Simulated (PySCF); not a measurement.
Here is a job for PySCF.
```python
from pyscf import gto, scf, dft

mol = gto.Mole()
mol.atom = '''
    Si    2.83461385    1.25195353    0.15657898
    Si    0.53900013    1.02013921   -0.26201316
    Si   -0.49651089   -1.04956433    0.29799464
    Si   -2.78636479   -1.18456901   -0.18558529
    H     3.97886366    0.89278979   -0.69174894
    H     3.52868290    1.70097586    1.37080181
    H     0.06035323    2.22265767    0.45077226
    H     0.53083379    1.40513357   -1.68862991
    H     0.39831523   -1.99542199   -0.39136990
    H    -0.09362012   -1.18085375    1.70887554
    H    -3.46366779   -0.17295302    0.62514616
    H    -2.94569849   -0.87637514   -1.60702807
    H    -3.26439882   -2.52738476    0.12552856
'''
mol.basis = 'pcseg-1'
mol.charge = 1
mol.verbose = 4
mol.build()

mf = dft.RKS(mol)
mf.xc = 'pbe'
mf = mf.density_fit(auxbasis='def2-universal-jkfit')
mf.kernel()
```

Task: What does this run give for the HOMO energy, Mulliken (on the basis functions themselves) charges in atom order, number of basis functions, HOMO-LUMO gap, total energy, nuclear repulsion energy?

Result: 
```
Quantity                                                                                                                                                                                    Value
------------------------------------------------------------------  -----------------------------------------------------------------------------------------------------------------------------
HOMO energy                                                                                                                                                                             -11.52 eV
Mulliken (on the basis functions themselves) charges in atom order  Si1 0.46, Si2 0.05, Si3 0.07, Si4 0.23, H5 0.05, H6 0.05, H7 0.04, H8 0.04, H9 0.01, H10 0.01, H11 -0.01, H12 -0.01, H13 0.01
number of basis functions                                                                                                                                                                     117
HOMO-LUMO gap                                                                                                                                                                             2.01 eV
total energy                                                                                                                                                                        -1162.3906 Eh
nuclear repulsion energy                                                                                                                                                              301.1485 Eh
```
